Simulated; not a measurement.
Reactions of AlH₅OSSi, SMILES `O[SiH]([AlH2])S`.

Calculated with an electronic-structure code (gas phase, PBE0-D4/def2-TZVP geometries, no zero-point term in ΔE). CBS: MP2 limit from def2 TZ/QZ plus the TZ coupled-cluster correction, frozen cores. DFT in def2-TZVPP. For Se outer-core shells are correlated without core-valence functions, which leaves a few kJ/mol of doubt a bond. Scalar relativity is left out up to krypton. Each species was taken in one conformer, which may not be the lowest. Close contacts that the SMILES don't draw, and that count in the energies: S···Al 2.49 Å in `O[SiH]([AlH2])S`; S···Al 2.53 Å in `F[SiH]([AlH2])S`.

```json
{"reaction": "`O[SiH]([AlH2])S` + `C[Se][SiH2]O` → `C[Se][AlH2]` + `O[SiH2][SiH](O)S`", "ωB97M-V (eV)": "-0.44"}
{"reaction": "`O[SiH]([AlH2])S` + `FCC[SiH3]` → `O[SiH]([AlH2])CF` + `[SiH3]CS`", "ωB97M-V (eV)": "1.38"}
{"reaction": "`O[SiH]([AlH2])S` + `CCCS` → `CCC[S][AlH2]` + `O[SiH2]S`", "ωB97M-V (eV)": "-1.17"}
{"reaction": "`O[SiH]([AlH2])S` + `CC(N)=S` → `CC(=S)[NH][AlH2]` + `O[SiH2]S`", "ωB97M-V (eV)": "-0.91"}
{"reaction": "`O[SiH]([AlH2])S` + `F[Si]1(Cl)BN1` → `F[SiH]([AlH2])S` + `O[Si]1(Cl)BN1`", "ωB97M-V (eV)": "0.00"}
```

**Question.** Give the CCSD(T)/CBS values in the same order. (Estimate.)

**Answer.** Computed: -0.49, 1.33, -1.21, -0.97, 0.00 eV.

Largest T1 diagnostic: 0.017, for `CC(=S)[NH][AlH2]`.

Wall times of runs on species here (7 to 14 atoms): PBE0-D4/def2-TZVPP single point (15 runs), 1.6 to 5.5 s each; PBE0-D4/def2-TZVP vibrational analysis (9 runs), 65 s to 3.3 min each. They ran on 2 to 4 threads of various AMD EPYC, Arm Neoverse and Intel Xeon processors (where recorded). Some hosts were shared, so the times are rough. The program was a development build.
